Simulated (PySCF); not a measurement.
Species: Os(C5H4Me)(CO)2(SiH3), C₈H₁₀O₂OsSi (singlet state).
SMILES: `C[c-]12->[Os+]345([SiH3])(<-[C-]#[O+])(<-[C-]#[O+])<-[cH]([cH]->3[cH]->41)[cH]->52`

The closed-shell ground state was solved at several levels (PySCF, density fitting, gas phase). Isolated species at its PBE0-D3(BJ)/def2-SVP geometry, gas phase. Atoms past krypton carry effective core potentials; spin–orbit coupling is left out.

```tsv
level	basis functions	HOMO (eV)	LUMO (eV)	gap (eV)	dipole (D)
CAM-B3LYP/def2-SVPD	345	-7.90	0.23	8.13	5.14
PBE0/pcSseg-1 (def2-TZVP on Os)	284	-6.75	-0.76	5.99	5.28
```

Q: Estimate the row for wB97X-D/pcSseg-1 (def2-TZVP on Os), a basis of 284 functions; the other rows only guide the guess.

A: HOMO -8.45 eV, LUMO 0.97 eV, gap 9.42 eV, dipole 5.30 D.

Q: Over all these levels, which gives the widest orbital gap and which the narrowest?

A: wB97X-D/pcSseg-1 (def2-TZVP on Os) (range-separated hybrid) has the widest, 9.42 eV, and PBE0/pcSseg-1 (def2-TZVP on Os) (global hybrid, 25 % exact exchange) the narrowest, 5.99 eV. The two share the basis. From the narrowest to the widest the HOMO moves by -1.70 eV and the LUMO by +1.73 eV.

Q: How far do the dipole and the HOMO energy spread over the levels?

A: The dipole runs from 5.14 to 5.30 D (mean 5.24 D) and the HOMO from -8.45 to -6.75 eV.

Wall times with 22 atoms in the input: PBE0/pcSseg-1 Os:def2-TZVP NMR shielding, 1.7 min; wB97X-D/pcSseg-1 Os:def2-TZVP NMR shielding, 1.9 min; TDDFT CAM-B3LYP/def2-SVPD, 3.2 min. They ran on 2 threads of AMD EPYC 7R43. The times give a sense of scale, and aren't a controlled comparison. The hosts were shared, so the times are rough.
